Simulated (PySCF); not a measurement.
## Nuclear quadrupole coupling in `CC#[N+][AlH2-][O]C`

C₃H₈AlNO.
Geometry (PBE0-D3(BJ)/def2-SVP, Å), atoms numbered from 1 in this order:
```xyz
14
C3H8AlNO angstrom
C      3.034    0.926   -0.255
C      1.818    0.211    0.059
N      0.848   -0.357    0.310
Al    -0.895   -1.389    0.679
O     -1.849   -0.889   -0.674
C     -2.664    0.200   -0.900
H      3.632    0.348   -0.972
H      2.785    1.902   -0.695
H      3.619    1.084    0.663
H     -0.322   -2.873    0.571
H     -1.269   -0.746    2.100
H     -3.020    0.686    0.032
H     -2.153    0.988   -1.493
H     -3.565   -0.090   -1.474
```

Field gradients from the PBE0/pcSseg-1 density (PySCF, non-relativistic), principal values in atomic units, ordered |Vxx| ≤ |Vyy| ≤ |Vzz|:

```
atom      Vxx      Vyy      Vzz
  N3   0.3018   0.3095  -0.6113
 Al4  -0.2554  -0.5957   0.8511
  O5  -0.8011  -0.9868   1.7879
```

Problem. Find the asymmetry η = (Vxx − Vyy)/Vzz and the couplings χ = eQV/h (234.96 MHz × Q in barn × V in au), with Q(14N) = 0.02044 b, Q(27Al) = 0.1466 b, Q(17O) = −0.0256 b.

Solution. 
```json
{"atom": "N3", "environment": "nitrogen bonded to Al and C", "nucleus": "14N", "η": "0.01", "χzz (MHz)": "-2.936", "χxx (MHz)": "1.450", "χyy (MHz)": "1.486"}
{"atom": "Al4", "environment": "aluminium bonded to N, O and 2 H", "nucleus": "27Al", "η": "0.40", "χzz (MHz)": "29.32", "χxx (MHz)": "-8.80", "χyy (MHz)": "-20.52"}
{"atom": "O5", "environment": "oxygen bonded to Al and C", "nucleus": "17O", "η": "0.10", "χzz (MHz)": "-10.75", "χxx (MHz)": "4.82", "χyy (MHz)": "5.94"}
```

The gradient is axial or nearly so (η below 0.05) at N3. The tensor is traceless: Vxx + Vyy + Vzz = 0.

Problem. What is Vzz at Al4 in SI units (1 au = 9.71736 × 10²¹ V/m²)?

Solution. 0.8511 au = 8.271 × 10²¹ V/m².

Were the hydrogens deuterons (Q(2H) = 0.00286 b), χzz would run from 70 kHz (H11) to 192 kHz (H9, H7 and H8).

The structure is a single PBE0-D3(BJ)/def2-SVP conformer in the gas phase; no vibrational or solvent corrections. With so small a basis the couplings can be 20 % off.

Cost: the PBE0/pcSseg-1 NMR shielding run behind this (14 atoms in its input) took 14 s of wall time on one thread (processor not recorded).
